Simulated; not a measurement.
An input meant for BeMe(vinyl) (C3H6Be) (charge 0, singlet; scaled by 1.05).

```yaml
crystal:
  periodic: [false, false, false]
  atoms:
    - {symbol: Be, position_ang: [-0.093547, -0.349938, 0.405362]}
    - {symbol: C, position_ang: [-0.091003, -0.327023, 2.167788]}
    - {symbol: H, position_ang: [-0.778576, 0.492298, 2.590631]}
    - {symbol: H, position_ang: [0.959203, -0.138718, 2.597177]}
    - {symbol: H, position_ang: [-0.455759, -1.325780, 2.607331]}
    - {symbol: C, position_ang: [-0.094022, -0.360344, -1.354723]}
    - {symbol: C, position_ang: [0.210264, 0.771671, -2.127353]}
    - {symbol: H, position_ang: [-0.346827, -1.303027, -1.957172]}
    - {symbol: H, position_ang: [0.479849, 1.778214, -1.658466]}
    - {symbol: H, position_ang: [0.210397, 0.762658, -3.270564]}
basis:
  gaussian: {orbitals: 6-31G}
magnetization: {spin_polarized: true, initial_magnetization: 6}
hamiltonian: {xc: {name: HSE06}, dispersion: d3bjatm}
output: {forces: true}
```

```sh
$ dft run in.yaml --threads 4 --pin off --events-out ev --progress --plain --max-ram 3916MiB
```

Output, abridged:

```
Functional definition: HSE06
  name "HSE06"
  cite "Heyd, Scuseria & Ernzerhof, J. Chem. Phys. 118, 8207 (2003) doi:10.1063/1.1564060"
  cite "Krukau, Vydrov, Izmaylov & Scuseria, J. Chem. Phys. 125, 224106 (2006) doi:10.1063/1.2404663"
  cite "Heyd & Scuseria, J. Chem. Phys. 120, 7274 (2004) doi:10.1063/1.1668634"
  cite "Ernzerhof & Perdew, J. Chem. Phys. 109, 3313 (1998) doi:10.1063/1.476928"
  cite "Perdew, Burke & Ernzerhof, Phys. Rev. Lett. 77, 3865 (1996) doi:10.1103/PhysRevLett.77.3865"
  parent pbe
  parameter a = 0.25
  parameter omega = 0.11/bohr
  # The whole range is PBE's own exchange, as in plane waves. The composition of these papers is wPBEh.
  exchange = pbe_x - a*pbe_x_sr(omega) + a*exact_x_sr(omega)
  correlation = pbe_c
698 factors; integrals over basis functions are off by at most 2.6e-4 eV
114 factors; integrals over basis functions are off by at most 7.3e-7 eV
mean field evaluation 1: about -3583.8300 eV, gradient 2.2e1 eV
mean field evaluation 2: about -3583.8084 eV, gradient 2.4e1 eV
mean field evaluation 4: about -3587.0879 eV, gradient 1.4e0 eV
mean field evaluation 8: about -3587.0838 eV, gradient 3.4e-2 eV
mean field evaluation 16: about -3587.0838 eV, gradient 8.1e-5 eV
mean field evaluation 32: about -3587.0509 eV, gradient 1.0e0 eV
mean field -3587.16390079 eV, -131.8258418871 hartree, gradient 3.1e-6 eV, S^2 12.005239; 8 other end points of the search recorded, 0 dependent functions left out
the calculation of the forces begins
reference -3587.16393489 eV, -131.8258431403 hartree; 17, 11 occupied and 31, 37 virtual orbitals, 698 factors
Total energy: -3587.25893473 eV, -131.8293343199 hartree
Atom 0 at    -0.093547    -0.349938     0.405362 Å, force     0.042210     0.194744     0.301777 eV/Å
Atom 1 at    -0.091003    -0.327023     2.167788 Å, force    -0.056251    -0.085307     6.039789 eV/Å
Atom 2 at    -0.778576     0.492298     2.590631 Å, force     0.631488    -0.695618    -1.256157 eV/Å
Atom 3 at     0.959203    -0.138718     2.597177 Å, force    -0.903681    -0.132805    -1.228298 eV/Å
Atom 4 at    -0.455759    -1.325780     2.607331 Å, force     0.316910     0.840387    -1.336841 eV/Å
Atom 5 at    -0.094022    -0.360344    -1.354723 Å, force    -1.339727    -5.018006    -2.713809 eV/Å
Atom 6 at     0.210264     0.771671    -2.127353 Å, force     1.690649     6.304904    -2.273204 eV/Å
Atom 7 at    -0.346827    -1.303027    -1.957172 Å, force     0.100360     0.387195     1.743865 eV/Å
Atom 8 at     0.479849     1.778214    -1.658466 Å, force    -0.391773    -1.467017    -0.663092 eV/Å
Atom 9 at     0.210397     0.762658    -3.270564 Å, force    -0.090186    -0.328478     1.385969 eV/Å
Dipole moment:     0.001209     0.018318    -0.071590 e Å
```

(1) Something in this input is off. What?

## Answers

(1) The spin is set far too high (6 unpaired electrons typed, 0 in the singlet as meant). The calculation finished and met its thresholds. The result belongs to that input, not to the species as meant.

The run behind this (10 atoms in its input) took 13 s of wall time on 4 threads of Intel Xeon at 2.5 GHz. The host was shared with other jobs. The program was a development build.
